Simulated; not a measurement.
Nudged elastic band run: GeH₄S₂Se

input.yaml

```yaml
crystal:
  periodic: [false, false, false]
  atoms:
    - { symbol: S, position_ang: [-0.683523, 1.258675, -1.350868] }
    - { symbol: Ge, position_ang: [0.270436, 0.425931, 0.48026] }
    - { symbol: S, position_ang: [2.329341, -0.143157, -0.119866] }
    - { symbol: Se, position_ang: [-1.067295, -1.312106, 1.339542] }
    - { symbol: H, position_ang: [-1.940425, 1.110076, -0.874492] }
    - { symbol: H, position_ang: [0.432864, 1.433016, 1.629803] }
    - { symbol: H, position_ang: [1.915902, -0.869704, -1.181992] }
    - { symbol: H, position_ang: [-1.165199, -1.959932, 0.021814] }
basis:
  gaussian: { orbitals: def2-SVP }
hamiltonian:
  xc: pbe0
  dispersion: d4
neb:
  order_check: false
  images: 7
  f_tol: 0.05
  max_iterations: 55
  initial_path: idpp
  final_atoms:
    - { symbol: S, position_ang: [-1.09884315, 1.53459581, -0.81552137] }
    - { symbol: Ge, position_ang: [0.26908873, 0.37928797, 0.50567421] }
    - { symbol: S, position_ang: [2.3315084, 0.08822385, -0.26769211] }
    - { symbol: Se, position_ang: [-0.59831676, -1.78246023, 0.85040566] }
    - { symbol: H, position_ang: [-1.18667129, 0.55273017, -1.73982806] }
    - { symbol: H, position_ang: [0.41540289, 1.22347965, 1.77938433] }
    - { symbol: H, position_ang: [1.94535829, -0.76292149, -1.24421498] }
    - { symbol: H, position_ang: [-1.98542609, -1.29013672, 0.87599332] }
```

Command:

```bash
$ dft run input.yaml --threads 2 --pin off --max-ram 3072MiB --backend cpu --events-out ev --progress --plain --runs-dir out
```

Output, in part (warnings, iteration lines, the closing report on the highest movable image, with atoms numbered from 0):

```
NEB end point (image 0): max|allowed force component| = 9.342e-3 eV/Å (the criterion of neb.relax_end_points is 1.000e-2)
NEB end point (image 8): max|allowed force component| = 7.869e-3 eV/Å (the criterion of neb.relax_end_points is 1.000e-2)
NEB iter   1: max|band force component| = 8.594e-1 eV/Å  barrier→ = 0.2646 eV  barrier← = 0.2742 eV  Δτ_max = 0.1969 Å  (221 SCF iters)
NEB iter   2: max|band force component| = 3.586e-1 eV/Å  barrier→ = 0.1443 eV  barrier← = 0.1538 eV  CI = image 4  Δτ_max = 0.1976 Å  (200 SCF iters)
NEB iter   3: max|band force component| = 6.950e-1 eV/Å  barrier→ = 0.1647 eV  barrier← = 0.1743 eV  CI = image 4  Δτ_max = 0.1005 Å  (196 SCF iters)
NEB iter   4: max|band force component| = 1.788e-1 eV/Å  barrier→ = 0.1162 eV  barrier← = 0.1258 eV  CI = image 4  Δτ_max = 0.0349 Å  (201 SCF iters)
NEB iter   5: max|band force component| = 4.656e-2 eV/Å  barrier→ = 0.1123 eV  barrier← = 0.1219 eV  CI = image 4  Δτ_max = 0.0000 Å  (375 SCF iters)
Total energy: -143561.89973955 eV, -5275.8025056779 hartree
Atom 0 at    -0.687062     1.391005    -1.289722 Å, force    -0.003586     0.008519    -0.007416 eV/Å
Atom 1 at     0.319274     0.471179     0.476968 Å, force     0.038190    -0.014657     0.018327 eV/Å
Atom 2 at     2.400318    -0.156284     0.006633 Å, force    -0.019768     0.002819    -0.005310 eV/Å
Atom 3 at    -0.964749    -1.325522     1.320045 Å, force    -0.009576    -0.007387     0.004548 eV/Å
Atom 4 at    -1.633652     0.436144    -1.396046 Å, force    -0.001298    -0.004710    -0.002351 eV/Å
Atom 5 at     0.513942     1.525713     1.576998 Å, force    -0.010796     0.000752    -0.008926 eV/Å
Atom 6 at     2.032263    -1.060874    -0.926899 Å, force    -0.008549     0.004203     0.003712 eV/Å
Atom 7 at    -1.888232    -1.338561     0.176224 Å, force     0.015383     0.010461    -0.002584 eV/Å
Dipole moment:    -0.277699    -0.176172    -0.129548 e Å
```

It converged. A vibrational analysis at the climbing image gives 2 clearly imaginary modes (269i, 119i cm⁻¹): a point of higher order, so a lower path passes nearby.

Final band (atoms are numbered from 1 in the order of the input):

| image | path coordinate (Å) | energy (eV) | dihedral S3–Ge2–Se4–H8 (°) |
| --- | --- | --- | --- |
| 0 | 0.00 | 0.000 | -70 |
| 1 | 0.33 | 0.009 | -80 |
| 2 | 0.66 | 0.042 | -92 |
| 3 | 1.00 | 0.089 | -104 |
| 4 | 1.33 | 0.112 | -115 |
| 5 | 1.67 | 0.089 | -128 |
| 6 | 2.00 | 0.039 | -141 |
| 7 | 2.34 | 0.001 | -153 |
| 8 | 2.68 | -0.010 | -162 |

Time of the run: 3.1 min on 2 threads of Arm Neoverse V1, with other jobs on the host, peak memory 0.34 GiB.
